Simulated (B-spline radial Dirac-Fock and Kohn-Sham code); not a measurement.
## Electron momentum distribution of Am⁸²⁺: Compton profiles

System: the Am⁸²⁺ ion, [Ne] 3s2 3p1.

Model: the impulse approximation on configuration-average Dirac-Fock orbitals. Program: an atomic code on a B-spline grid. pz is in atomic units of momentum; subshell profiles are per electron, for a selection of subshells; open shells are spread over both j values by their weights.

| pz | J total | J 1s1/2 | J 2s1/2 | J 3s1/2 | J 3p3/2 |
| --- | --- | --- | --- | --- | --- |
| 0 | 0.2765 | 0.00705 | 0.0249 | 0.0499 | 0.0322 |
| 0.8 | 0.2756 | 0.00705 | 0.0249 | 0.0495 | 0.0322 |
| 1 | 0.2751 | 0.00705 | 0.0249 | 0.0493 | 0.0322 |
| 1.2 | 0.2745 | 0.00705 | 0.0248 | 0.0490 | 0.0322 |
| 1.4 | 0.2738 | 0.00705 | 0.0248 | 0.0487 | 0.0322 |
| 1.6 | 0.2730 | 0.00704 | 0.0248 | 0.0483 | 0.0322 |
| 1.8 | 0.2721 | 0.00704 | 0.0247 | 0.0479 | 0.0322 |
| 2 | 0.2711 | 0.00704 | 0.0247 | 0.0475 | 0.0322 |
| 2.5 | 0.2681 | 0.00704 | 0.0245 | 0.0461 | 0.0322 |
| 3 | 0.2645 | 0.00703 | 0.0244 | 0.0446 | 0.0321 |
| 4 | 0.2559 | 0.00702 | 0.0239 | 0.0408 | 0.0318 |
| 5 | 0.2456 | 0.00701 | 0.0234 | 0.0365 | 0.0313 |
| 7 | 0.2221 | 0.00696 | 0.0220 | 0.0272 | 0.0294 |
| 10 | 0.1863 | 0.00688 | 0.0193 | 0.0150 | 0.0239 |
| 15 | 0.1416 | 0.00667 | 0.0141 | 0.00565 | 0.0121 |
| 20 | 0.1138 | 0.00640 | 0.00924 | 0.00455 | 0.00452 |
| 30 | 0.07261 | 0.00570 | 0.00311 | 0.00307 | 0.00180 |
| 40 | 0.04319 | 0.00490 | 0.00103 | 0.000955 | 0.00157 |
| 60 | 0.01720 | 0.00336 | 0.000610 | 0.000156 | 0.000507 |
| 100 | 0.004765 | 0.00141 | 0.000366 | 0.000106 | 4.02e-05 |

J(0) = 0.2765. The 3s1/2 subshell gives the largest part, 36 %.

Mean momentum ⟨p⟩ by subshell (a.u.): 1s1/2 119, 2s1/2 42.8, 2p1/2 55.0, 2p3/2 43.6, 3s1/2 23.1, 3p1/2 27.2, 3p3/2 23.9.

Values without a named source are computed, but for edge energies of neutral atoms, which are taken from tables.
